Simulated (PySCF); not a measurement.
**Polarisability and C₆ of Lr⁹⁵⁺ (lawrencium, charge +95)**

[He] 2s2 2p4, high-spin 3P determinant. All numbers are calculated (PySCF 2.14, the spin-free X2C one-electron Hamiltonian (Gaussian nucleus), in an uncontracted even-tempered set (18 s from 89 bohr⁻², ratio 2.2; 13 p from 120 bohr⁻², ratio 2.2; 5 d from 440 bohr⁻², ratio 2.4; 5 f from 660 bohr⁻², ratio 2.4; 4 g from 990 bohr⁻², ratio 2.4)). Coupled (time-dependent) response in atomic units; α is the mean over directions.

```json
{"method": "UHF", "mean α (bohr³)": "8.803e-06", "α xx, yy, zz": "1.052e-05, 5.367e-06, 1.052e-05", "C₆ (like pair)": "3.163e-08", "S(−4)": "8.615e-11"}
{"method": "PBE0", "mean α (bohr³)": "8.800e-06", "α xx, yy, zz": "1.051e-05, 5.375e-06, 1.051e-05", "C₆ (like pair)": "3.164e-08", "S(−4)": "8.613e-11"}
```

S(−4) is the Cauchy moment in α(ω) = α(0) + S(−4) ω² + …

Spin-orbit coupling is absent.

α(iu) at UHF:

| u (hartree) | α(iu) (bohr³) |
| --- | --- |
| 0 | 8.803e-06 |
| 50.0 | 8.598e-06 |
| 100 | 8.084e-06 |
| 200 | 6.853e-06 |
| 300 | 5.877e-06 |
| 400 | 5.159e-06 |
| 500 | 4.592e-06 |
| 750 | 3.508e-06 |
| 1000 | 2.710e-06 |
| 1500 | 1.680e-06 |
| 2500 | 7.800e-07 |

A single London oscillator, α(iu) = α/(1 + u²/ω²), gives C₆ = (3/4) ω α². Matching the computed C₆ needs ω = 4 × 3.163e-08 / (3 × 8.803e-06²) = 544 hartree.

For an ion, C₆ is the dispersion term alone; charge-induced terms of lower order in 1/R come first.

The components differ because the open shell of this determinant is not spherical; for a pure term their mean is the scalar polarisability.

Spin-orbit coupling is strong in this species (close to jj coupling), so the high-spin LS determinant is a model state, not a physical level.
